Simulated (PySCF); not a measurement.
Two-component Hartree-Fock for Po⁵⁹⁺ (polonium, charge +59)

Start: [Ar] 3d7; 3d3/2 filled at m_j = -3/2, -1/2, +1/2, +3/2; 3d5/2 filled at m_j = +1/2, +3/2, +5/2. Calculated with PySCF 2.14 in an even-tempered Gaussian basis (15 s from 18 bohr⁻², ratio 2.8; 13 p from 24 bohr⁻², ratio 2.8; 8 d from 24 bohr⁻², ratio 2.8; 3 f from 82 bohr⁻², ratio 3): generalised Hartree-Fock with the X2C-1e Hamiltonian and a Gaussian nucleus; one run each with spin-orbit coupling (SO) switched off, then screened by Boettger's factors.

```
spinor shell  electrons  ε, spin-free (eV)  ε, screened SO (eV)  weight of nominal j (screened SO)  rms radius, screened SO (bohr)
       1s1/2          2           -97545.9             -97497.8                              1.000                          0.0175
       2s1/2          2           -20861.1             -20843.9                              1.000                          0.0703
       2p1/2          2           -18387.8             -20191.0                              1.000                          0.0593
       2p3/2          4           -18387.8             -17697.4                              1.000                          0.0677
       3s1/2          2            -7684.7              -7679.4                              1.000                           0.175
       3p1/2          2            -6955.7              -7408.2                              1.000                           0.166
       3p3/2          4            -6955.7              -6778.0                              1.000                           0.182
       3d3/2          4            -6312.2              -6384.2                              0.997                           0.156
       3d5/2          3            -6312.2              -6256.5                              0.998                           0.160
```

```json
{"quantity": "E (hartree)", "spin-free": "-18976.41227", "screened SO": "-19024.73376"}
{"quantity": "M_J", "spin-free": "9/2", "screened SO": "9/2"}
{"quantity": "⟨J²⟩", "spin-free": "24.750", "screened SO": "24.750"}
{"quantity": "⟨L²⟩", "spin-free": "12.000", "screened SO": "16.390"}
{"quantity": "⟨S²⟩", "spin-free": "3.750", "screened SO": "2.493"}
```

Each row is a mean over spinors that exchange with the open shell spreads.

Breit and QED terms are absent; they matter most for the inner s and p1/2 levels.

Densities and radii are taken from the X2C orbitals without a picture-change correction, which distorts them close to the nucleus.

Without spin-orbit coupling the j labels of p, d and f shells carry no meaning; the spin-free column gives the mean over the occupied spinors of each nl shell.

Time and hardware: of two timed runs behind this, the shorter took 5.4 s of wall time and the longer 14 s, on one thread of Arm Neoverse V1. The hosts were shared, so the times are rough. Work shared with other runs, such as the integrals, isn't counted.
